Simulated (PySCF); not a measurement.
Structure with atom numbers: `[CH3:1][B:2]([CH3:3])[CH2:4][OH:5]`. Hydrogens are named by the atom that carries them.

Geometry: PBE0-D3(BJ)/def2-SVP; GIAO absolute shieldings from PySCF 2.14, gas phase, non-relativistic, averaged over equivalent atoms.

At B3LYP/pcSseg-1 (130 basis functions, 7.8 s wall time on 1 thread of an Arm Neoverse V1, shared host):
```json
{"atoms": "C4", "σ (ppm)": "109.5"}
{"atoms": "C1/C3", "σ (ppm)": "168.2"}
{"atoms": "B2", "σ (ppm)": "8.5"}
{"atoms": "O5", "σ (ppm)": "316.9"}
{"atoms": "H(C4)", "σ (ppm)": "27.39"}
{"atoms": "H(C1)/H(C3)", "σ (ppm)": "30.49"}
{"atoms": "H(O5)", "σ (ppm)": "31.46"}
```

Estimate the result of repeating the calculation with BHandHLYP/pcSseg-1.

Answers


```tsv
atoms	σ at BHandHLYP/pcSseg-1	change
C4	118.1	+8.6
C1/C3	173.2	+5.0
B2	16.3	+7.8
O5	328.2	+11.3
H(C4)	27.74	+0.35
H(C1)/H(C3)	30.57	+0.08
H(O5)	31.31	-0.15
```

The largest change is at O5 (alcohol oxygen). Cost: 130 basis functions, 12 s wall time on 1 thread of an Arm Neoverse V1, shared host.

A carbon bonded to boron is broadened by the quadrupolar boron nucleus and is often missing from a measured spectrum.
